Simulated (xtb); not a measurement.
Cl2Pb, charge +3, doublet, at a GFN2-xTB geometry of the parent state (such geometries of metal compounds can be far from the true shape) (a state made from the parent by changing its charge; the spin is typed, not shown lowest).

The xtb input:
```
$ xtb mol.xyz --gfn 0 --chrg 3 --uhf 1 --json

# file mol.xyz
3

Pb     0.01015581    -0.01565948     0.63472292
Cl     0.88949124     1.05107845    -1.52042667
Cl    -0.93847809    -0.97554448    -1.54117802
```

**Question.** What partial charges in atom order does GFN0-xTB (xtb) give?

**Answer.** Pb1 1.95, Cl2 0.52, Cl3 0.52

**Question.** Give the total energy at the level GFN0-xTB.

**Answer.** -4.7661 Eh
